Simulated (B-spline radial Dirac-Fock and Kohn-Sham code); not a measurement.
# The K (1s) hole of nobelium ions: width and yield against charge

Method: independent-particle rates on relativistic LDA orbitals of the hole state (multipoles up to L = 3, Coulomb Auger matrix elements, transition energies from Dirac-Fock). Computed with a radial atomic solver. Tabulated ground configurations, configuration averages; single configurations, so decays that open only by mixing (as 1s 2s² with 1s 2p² in Be-like ions) are missing and such tiny yields are far too low.

| ion | configuration | radiative (eV) | non-radiative (eV) | yield |
| --- | --- | --- | --- | --- |
| No | [Rn] 5f14 7s2 | 137 | 2.53 | 0.982 |
| No⁺ | [Rn] 5f14 7s1 | 137 | 2.53 | 0.982 |
| No²⁺ | [Rn] 5f14 | 137 | 2.53 | 0.982 |
| No³⁺ | [Rn] 5f13 | 137 | 2.53 | 0.982 |
| No⁴⁺ | [Rn] 5f12 | 137 | 2.53 | 0.982 |
| No⁵⁺ | [Rn] 5f11 | 137 | 2.54 | 0.982 |
| No⁶⁺ | [Rn] 5f10 | 137 | 2.54 | 0.982 |
| No⁷⁺ | [Rn] 5f9 | 137 | 2.54 | 0.982 |
